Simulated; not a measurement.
Reaction (formal exchange of groups at a Ge–N bond): `C=[N][GeH]1[CH2][O]1` + BH₃ → `[BH2][GeH]1[CH2][O]1` + `C=N`

Program: an electronic-structure code. Geometries: PBE0-D4/def2-TZVP. ΔE: electronic, gas phase. CBS: MP2 limit from def2 TZ/QZ plus the TZ coupled-cluster correction, frozen cores. This one scheme is used for every species. Functionals use def2-TZVPP. For Ge outer-core shells are correlated without core-valence functions, which leaves a few kJ/mol of doubt a bond. Scalar relativity is left out up to krypton. One conformer a species, not always the lowest.

CCSD(T)/CBS gives -12.3 kJ/mol.

Problem. Another level gave -21.3 kJ/mol. Which?
A. MP2/def2-TZVPP
B. r2SCAN-D4/def2-TZVPP
C. CCSD/def2-TZVPP
D. PBE/def2-TZVPP

Solution. B. r2SCAN-D4 -21.3, CCSD/def2-TZVPP -6.0, PBE -33.2, MP2/def2-TZVPP -1.6 kJ/mol.

Largest T1 diagnostic among the species: 0.018.

The D4 term adds +4.8 kJ/mol with B3LYP and +2.7 kJ/mol with PBE0; it sums over pairs of atoms, weighted by their polarisabilities, and B3LYP, whose exchange is more repulsive, gets the larger term. From PBE to PBE0 (25 % exact exchange), in def2-TZVPP and without D4, ΔE moves by +10.1 kJ/mol. In def2-TZVPP, CCSD(T) changes the Hartree–Fock value by −22.2 kJ/mol (the triples alone add −2.8 kJ/mol) and MP2 changes it by −15.0 kJ/mol.

B3LYP here is the variant with VWN-RPA as its local correlation; programs differ in this.

CCSD(T)/CBS has its own doubt, a few kJ/mol and more with outer-core shells, so smaller differences from it don't rank the levels.

Wall-clock times of runs on species here (4 to 10 atoms): PBE0-D4/def2-TZVPP single point (4 runs), 0.45 to 4.2 s each; r2SCAN-D4/def2-TZVPP single point (4 runs), 0.9 to 7.5 s each; PBE0-D4/def2-TZVP relaxation (4 runs), 2 to 62 s each; CCSD(T)/def2-TZVPP single point (4 runs), 0.85 s to 3 min each. They ran on 2 to 4 threads of Arm Neoverse V1 or Intel Xeon Platinum 8488C (where recorded). Some hosts were shared, and the program was a development build.
